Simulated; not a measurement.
Molecule: C6H11 (charge 0, doublet). It need not be the lowest isomer of its formula. 
Coordinates optimised at B3LYP-D3(BJ)/def2-TZVP:
```xyz
17

C      2.4752    -0.2363     0.0614
C      1.0531    -0.5971    -0.1952
C     -0.0246     0.2786    -0.2801
C      0.0837     1.6487    -0.1464
C     -1.4039    -0.3186    -0.4879
C     -2.1004    -0.6511     0.8346
H      2.7853    -0.5465     1.0666
H      3.1403    -0.7505    -0.6384
H      2.6615     0.8330    -0.0238
H      0.8418    -1.6559    -0.3077
H      1.0260     2.1405     0.0459
H     -0.7892     2.2816    -0.2313
H     -2.0197     0.3816    -1.0570
H     -1.3202    -1.2249    -1.0924
H     -2.2188     0.2454     1.4460
H     -1.5155    -1.3704     1.4113
H     -3.0901    -1.0790     0.6621
```
Charge 0, spin multiplicity 2.

Total electronic energies in hartree. Correlated levels leave the core frozen unless marked. Open shells are spin-unrestricted. Spin-orbit coupling is left out. Non-relativistic unless marked X2C. CBS marks a two-point X^-3 extrapolation of the correlation energy; Hartree-Fock from the larger set. The bracket is a focal-point correction in the basis named.

The UHF reference is spin-contaminated (<S^2> 0.20 over the pure value in the largest basis). 

| level | program | energy (Eh) |
|---|---|---|
| HF/cc-pVQZ | unnamed code | -233.67072 |
| RI-HF/cc-pVTZ | unnamed code | -233.65595 |
| SVWN5/def2-TZVPD | unnamed code | -233.05627 |
| PBE-D4/def2-TZVPD | unnamed code + dftd4 | -234.96491 |
| r2SCAN/def2-TZVPD | unnamed code | -235.14116 |
| r2SCAN-D3(BJ)/def2-TZVPD | unnamed code + dftd3 | -235.14518 |
| B3LYP-D3(BJ)/def2-TZVPD | unnamed code + dftd3 | -235.32402 |
| B3LYP/def2-TZVPD | unnamed code | -235.30134 |
| PBE0-D3(BJ)/def2-TZVP | unnamed code + dftd3 | -235.00469 |
| PBE0/def2-TZVPD | unnamed code | -234.99375 |
| CAM-B3LYP-D3(BJ)/def2-TZVPD | unnamed code + dftd3 | -235.15665 |
| LC-wPBE-D4/def2-TZVPD | unnamed code + dftd4 | -235.14789 |
| B2GP-PLYP-D3(BJ)/def2-TZVPD | unnamed code + dftd3 | -235.00787 |
| B2GP-PLYP/def2-TZVPD | unnamed code | -235.00062 |
| B2PLYP-D4/def2-TZVPD | unnamed code + dftd4 | -235.05942 |
| PBE-QIDH/def2-TZVPD | unnamed code | -234.94814 |
| MP2/STO-3G | unnamed code | -231.07856 |
| MP2/cc-pVDZ | unnamed code | -234.39506 |
| SCS-MP2/6-31G | unnamed code | -233.99688 |
| SCS-MP2/6-31G* | unnamed code | -234.30570 |
| CCSD/cc-pVTZ | unnamed code | -234.71242 |
| X2C-CCSD(T)/cc-pVTZ-DK | unnamed code | -234.84498 |
| RI-MP2/CBS(cc-pVTZ,cc-pVQZ)+[CCSD(T)-MP2]/cc-pVTZ | unnamed code | -234.8778 |

Totals of different functionals don't rank their quality; only differences between species are comparable.
